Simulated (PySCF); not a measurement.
**Finite-field polarisability of Rn⁺ (radon, charge +1)**

[Xe] 4f14 5d10 6s2 6p5, 2P determinant. Calculation: PySCF 2.14, in aug-cc-pVTZ-PP with one added diffuse shell each of d, f type with ECP60MDF (6s5p5d3f, 67 functions); scalar relativity through the core potential. Frozen: 5s2 5p6 5d10. Energy changes in a uniform field (μhartree):

```csv
axis,F (au),HF,MP2,CCSD,CCSD(T)
x,0.0031,-98.647,-100.377,-100.429,-100.619
x,0.0062,-394.652,-401.578,-401.787,-402.546
y,0.003,-99.930,-101.844,-101.781,-102.063
y,0.006,-399.819,-407.481,-407.228,-408.356
```

By symmetry the remaining axis equals y.

(1) Derive α along x at CCSD(T) from the two fields.

(2) And the mean polarisability at each level?

Spin-orbit coupling, absent here, splits the open shell strongly.

Answers

(1) With ΔE = −αF²/2 − γF⁴/24, α = −(16 ΔE(F) − ΔE(2F))/(6F²) = 20.94 bohr³.

(2) The components xx, yy, zz at CCSD(T) are 20.94, 22.68, 22.68, the third axis being equal by symmetry to one of the two computed. Means: HF 21.65, MP2 22.05, CCSD 22.04, CCSD(T) 22.10 bohr³.
